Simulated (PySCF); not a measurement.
Species: C3H6FNO2.
Cartesian coordinates in Å at the GFN2-xTB level; atoms count from 1:
```
atom  x, y, z in Å
C1    -2.0859   -0.1793   -0.1998
O2    -0.7020   -0.0911   -0.5048
C3     0.0846    0.3143    0.5383
F4     0.1747   -0.7115    1.4804
C5     1.5024    0.6103    0.0033
N6     2.0740   -0.4725   -0.5422
O7     2.0059    1.7024    0.0811
H8    -2.2650   -0.9167    0.5871
H9    -2.4733    0.7938    0.1169
H10   -2.5753   -0.4919   -1.1187
H11   -0.3140    1.1840    1.0840
H12    2.9940   -0.3978   -0.9439
H13    1.5755   -1.3434   -0.5995
```

Theory: PBE0/def2-SVPD in PySCF (dipole) on a GFN2-xTB geometry, gas phase.

Take the most abundant isotopes and a rigid rotor. The values belong to one conformer with, in the numbering `[CH3:1][O:2][C@@H:3]([F:4])[C:5]([NH2:6])=[O:7]`, C1–O2–C3–F4 72°, O2–C3–C5–N6 -61°, C3–C5–N6–H 179° and 2°.

**Question.** Give the principal moments of inertia and the rotational constants in MHz.

**Answer.** Ia = 110.09, Ib = 284.53, Ic = 301.09 u·Å²; 505379 MHz·u·Å²/I gives A = 4591, B = 1776, C = 1679 MHz.

**Question.** Classify the top.

**Answer.** A near-prolate asymmetric top. Ray's parameter κ = (2B − A − C)/(A − C) = -0.933; −1 is the prolate and +1 the oblate limit.

**Question.** Is it planar, by Δ = Ic − Ia − Ib?

**Answer.** Not planar: Δ = Ic − Ia − Ib = -93.54 u·Å². For a rigid frame Δ = −2 Σ m c², so Σ m c² = 46.77 u·Å² lies off the ab plane: 9.18 from hydrogen and 37.59 from heavier atoms. The atom farthest from that plane is 1.72 Å away.

**Question.** Give the other two planar moments, Paa and Pbb, and the rms extents of the mass along the axes.

**Answer.** Paa = Σ m a² = (Ib + Ic − Ia)/2 = 237.77 and Pbb = Σ m b² = (Ia + Ic − Ib)/2 = 63.32 u·Å². With the mass M = 107.04 u, the rms extents √(P/M) along a, b and c are 1.49, 0.77, 0.66 Å.

**Question.** List the rotational levels J(Ka,Kc) to J = 2 (K).

**Answer.** Above 0(0,0), as E/k:
J = 1: 1(0,1) 0.166, 1(1,1) 0.301, 1(1,0) 0.306
J = 2: 2(0,2) 0.497, 2(1,2) 0.628, 2(1,1) 0.642, 2(2,1) 1.047, 2(2,0) 1.047
The levels of one J sum to (2J + 1)J(J + 1)(A + B + C)/3.

**Question.** Which types of transition are allowed, and where do some lines up to J = 2 fall?

**Answer.** The dipole components are |μa| = 2.44 D, |μb| = 0.47 D, |μc| = 2.20 D. Intensities carry the squares of the components, which stand as 1.00 : 0.04 : 0.81 (a : b : c). Some of the stronger lines:

```
type  branch         J(Ka,Kc)    MHz  lower level (cm⁻¹)
   c       Q  2(1,2) ← 2(0,2)   2719               0.346
   c       Q  1(1,1) ← 1(0,1)   2814               0.115
   a       R  1(0,1) ← 0(0,0)   3455               0.000
   c       R  1(1,0) ← 0(0,0)   6367               0.000
   a       R  2(1,2) ← 1(1,1)   6812               0.209
   a       R  2(0,2) ← 1(0,1)   6907               0.115
   a       R  2(1,1) ← 1(1,0)   7007               0.212
   c       Q  2(2,1) ← 2(1,1)   8443               0.446
   c       R  2(1,1) ← 1(0,1)   9919               0.115
   c       R  2(2,0) ← 1(1,0)  15453               0.212
   c       R  2(2,1) ← 1(1,1)  15548               0.209
```

**Question.** Estimate the classical rotational partition function at 10 K, 200 K and 500 K.

**Answer.** Point group C1, symmetry number σ = 1; q = (√π/σ)·√((kT/h)³/(ABC)), k/h = 20836.6 MHz/K: 1440 at 10 K, 129000 at 200 K, 509000 at 500 K.

Stationary, but not proved a minimum. No vibrational averaging or centrifugal distortion is included, and the geometry carries the error of its method. A rigid rotor knows nothing of internal rotation, which can split or shift real lines. Quadrupole hyperfine structure (14N) is left out.

The TDDFT PBE0/def2-SVPD run behind this (13 atoms in its input) took 24 s on one thread of Arm Neoverse V2, with a peak memory of 0.79 GiB. The host was shared with other jobs.
